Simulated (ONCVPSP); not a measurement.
## Plane-wave convergence, ONCV potential for californium

ONCVPSP 4.0.1 input, shortened (lines: element, Z, core and valence counts, functional; n l f; lmax; l rc ep ncon nbas qcut; lloc lpopt rc5 dvloc0; l nproj debl; icmod fcfact rcfact), PBE, scalar-relativistic:

```
  Cf 98.00   14    4        4      upf
    1    0    2.00
    2    0    2.00
    2    1    6.00
    3    0    2.00
    3    1    6.00
    3    2   10.00
    4    0    2.00
    4    1    6.00
    4    2   10.00
    4    3   14.00
    5    0    2.00
    5    1    6.00
    5    2   10.00
    6    0    2.00
    5    3    9.00
    6    1    6.00
    6    2    1.00
    7    0    2.00
    3
    0    2.95    0.00    5    8    2.70
    1    2.15    0.00    4    9    6.90
    2    2.45    0.00    4    7    4.50
    3    1.35    0.00    5   10   12.10
    4    5    0.90    0.00
    0    2    0.40
    1    3    0.80
    2    2    3.70
    3    1    1.80
    0    0.00    0.00
```

In the p channel the program set the typed energies aside and used -0.996, 0.250, 1.050 Ha.

Question: For each optimised wave give the share of its norm inside rc, the residual kinetic energy above qcut (Ha) and the cutoffs (Ha) for errors of 10, 1, 0.1 and 0.01 mHa per electron.

Answer:

| wave | norm inside rc | residual KE | 10 mHa | 1 mHa | 0.1 mHa | 0.01 mHa |
| --- | --- | --- | --- | --- | --- | --- |
| 7s | 0.296 | 5.6e-04 | 1.4 | 2.6 | 15.9 | 19.4 |
| s projector 2 | 0.184 | 8.9e-05 | 1.9 | 2.6 | 4.2 | 14.1 |
| 6p | 0.844 | 1.6e-07 | 10.3 | 14.8 | 18.0 | 20.2 |
| p projector 2 | 0.104 | 2.5e-07 | 7.9 | 14.1 | 17.8 | 20.4 |
| p projector 3 | 0.090 | 6.1e-07 | 9.2 | 15.0 | 18.5 | 21.1 |
| 6d | 0.367 | 3.0e-06 | 4.4 | 6.1 | 7.4 | 9.1 |
| d projector 2 | 0.160 | 3.3e-04 | 6.9 | 7.9 | 27.5 | 38.1 |
| 5f | 0.729 | 3.0e-05 | 52.9 | 62.0 | 69.4 | 118.4 |

The occupied waves need 62 Ha and 69 Ha for 1 and 0.1 mHa. Note: ghosts flagged at negative energy: s at -335.7 eV, s at -54.7 eV, p at -162.1 eV; GHOST(+) flagged for d at 11.2 eV, s at 115.2 eV. A true bound ghost makes a file unfit for plane-wave use. Its largest configuration-test error is -318 meV.

The ONCVPSP run behind this took 4.6 s (wall time) on one thread (processor not recorded).
